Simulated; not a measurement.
C₁₀H₁₃Rh⁻, that is RhCp(isoprene) with one electron more. Total charge -1; doublet. Geometry PBE-D4/def2-SVP, that of the neutral singlet; atoms count from 1.

```xyz
24

Rh   -0.0471    0.3773   -0.2145
C    -1.2608   -0.7694   -1.7336
C    -0.5158    0.2860   -2.3862
C    -0.9724    1.5389   -1.8722
C    -1.9863    1.2578   -0.8777
C    -2.1850   -0.1632   -0.8241
H    -1.1548   -1.8431   -1.9314
H     0.2553    0.1462   -3.1533
H    -0.6215    2.5320   -2.1757
H    -2.5440    2.0083   -0.3040
H    -2.9050   -0.6895   -0.1861
C     1.9084   -0.4378    0.0124
C     1.1029   -0.7278    1.1770
C     0.7861   -2.1222    1.6463
C     0.5255    0.4365    1.8111
C     0.8076    1.7143    1.2109
H     2.1812   -1.2928   -0.6295
H    -0.2014   -2.1727    2.1478
H     0.7879   -2.8372    0.7999
H     1.5537   -2.4694    2.3726
H    -0.2120    0.3063    2.6213
H     0.1928    2.5719    1.5305
H     2.6663    0.3641    0.0343
H     1.8384    1.9856    0.9243
```

In the def2 sets Rh takes a core potential; there is no spin–orbit coupling. Single mean-field runs in def2-TZVP are fitted with def2-universal-jkfit. The highest occupied level of the charge -1 doublet lies above zero (up to 2.30 eV). By energy differences it is unbound by 0.94 eV (vertical, against the charge 0 singlet, at PBE0-D4/def2-TZVP) and held by the finite basis.

(1) Estimate the Mulliken populations from the PBE0/def2-TZVP orbitals of the program.

(2) Where does the spin sit?

(3) And the Mayer bond orders between heavy atoms (over 0.3)?

Answers

(1) 
```csv
atom,charge (e),spin (α − β),d electrons
Rh1,0.62,0.52,7.67
C2,-0.25,0.09,–
C3,-0.22,0.04,–
C4,-0.24,0.00,–
C5,-0.23,0.09,–
C6,-0.19,-0.02,–
H7,0.08,-0.01,–
H8,0.08,0.00,–
H9,0.08,0.00,–
H10,0.07,0.00,–
H11,0.07,0.00,–
C12,-0.37,0.12,–
C13,0.05,0.03,–
C14,-0.44,-0.02,–
C15,-0.29,0.07,–
C16,-0.37,0.08,–
H17,0.04,0.01,–
H18,0.09,0.01,–
H19,0.10,0.01,–
H20,0.09,0.00,–
H21,0.06,-0.01,–
H22,0.04,0.01,–
H23,0.06,-0.01,–
H24,0.06,-0.01,–
```
Mulliken values depend strongly on the basis.

(2) Summed by element: Rh 0.52, C 0.47, H 0.01, of 1 unpaired in all. Largest on single atoms: Rh1 0.52, C12 0.12, C5 0.09.

(3) Rh1–C4 0.30 (2.23 Å); Rh1–C12 0.53 (2.13 Å); Rh1–C13 0.38 (2.12 Å); Rh1–C15 0.43 (2.11 Å); Rh1–C16 0.56 (2.13 Å); C2–C3 1.32 (1.45 Å); C2–C6 1.27 (1.43 Å); C3–C4 1.29 (1.43 Å); C4–C5 1.28 (1.45 Å); C5–C6 1.33 (1.44 Å); C12–C13 1.42 (1.45 Å); C13–C14 0.93 (1.50 Å); C13–C15 1.17 (1.45 Å); C15–C16 1.47 (1.44 Å).
